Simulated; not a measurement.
All-electron atom: the livermorium ion Lv6+ in [Rn] 5f14 6d(3/2: 4, 5/2: 5) 7s1 (not the ground configuration).

All-electron calculation, Dirac Kohn-Sham, PBE, spin-unpolarised, spherical densities, finite nucleus; Fermi nuclear charge, rms radius 6.12 fm (estimated from 0.836 A^(1/3) + 0.57 fm). Program: a radial shooting solver on a logarithmic mesh with Libxc functionals.

Energy parts (hartree):
part                        energy
total                  -52230.8314
kinetic                 77900.1555
electron-nucleus      -147433.1583
Hartree                 18056.7150
exchange-correlation     -754.5434

Orbitals (lengths in bohr, moments of r in powers of bohr; <r^-3> diverges for s and p1/2):
orbital  occ.  eigenvalue (hartree)       <r>   <1/r>  <r^-3>  small-component weight
1s1/2       2             -7755.997  0.009155   204.4       -                2.26e-01
2s1/2       2             -1606.684   0.03748   55.60       -                5.63e-02
2p1/2       2             -1572.614   0.02864   57.02       -                5.73e-02
2p3/2       4             -1083.165   0.04281   30.00   85120                4.19e-02
3s1/2       2             -436.2439    0.1000   19.22       -                1.98e-02
3p1/2       2             -418.1355   0.09192   19.46       -                2.00e-02
3p3/2       4             -299.0448    0.1172   12.29   23560                1.54e-02
3d3/2       4             -269.2998   0.09964   12.19    4280                1.53e-02
3d5/2       6             -249.9517    0.1063   11.21    2751                1.44e-02
4s1/2       2             -128.9172    0.2148   8.117       -                7.80e-03
4p1/2       2             -119.7092    0.2096   8.097       -                7.76e-03
4p3/2       4             -85.37122    0.2552   5.672    7029                5.99e-03
4d3/2       4             -70.77918    0.2462   5.504    1258                5.75e-03
4d5/2       6             -65.46865    0.2579   5.154   777.1                5.41e-03
4f5/2       6             -46.37638    0.2368   4.946   213.9                5.05e-03
4f7/2       8             -44.79557    0.2423   4.816   192.2                4.90e-03
5s1/2       2             -36.71763    0.4225   3.752       -                3.02e-03
5p1/2       2             -32.47133    0.4271   3.668       -                2.92e-03
5p3/2       4             -22.38178    0.5145   2.730    2061                2.20e-03
5d3/2       4             -16.12611    0.5394   2.533   337.8                1.95e-03
5d5/2       6             -14.73612    0.5643   2.388   204.3                1.81e-03
6s1/2       2              -9.45701    0.8429   1.705       -                9.62e-04
6p1/2       2              -7.82923    0.8875   1.603       -                8.70e-04
5f5/2       6              -7.26502    0.6334   2.048   43.91                1.39e-03
5f7/2       8              -6.95058    0.6481   1.995   38.82                1.33e-03
6p3/2       4              -5.49441     1.095   1.211   453.6                5.88e-04
6d3/2       4              -3.50951     1.297   1.002   56.86                4.14e-04
6d5/2       5              -3.28031     1.365  0.9445   33.44                3.75e-04
7s1/2       1              -3.01415     1.769  0.7493       -                2.44e-04

The highest occupied level is 7s1/2 at -82.019 eV. The density falls to 0.001 e/bohr^3 at r = 3.07 bohr. Summed over all electrons, <r^2> = 44.70 bohr^2, which gives a Langevin (diamagnetic) susceptibility term of -35.4 x 10^-6 cm^3/mol. The electron density at the nucleus is 5.052e+07 e/bohr^3.

Time and hardware: the calculation behind this took 0.28 s of wall time on one thread (processor not recorded).
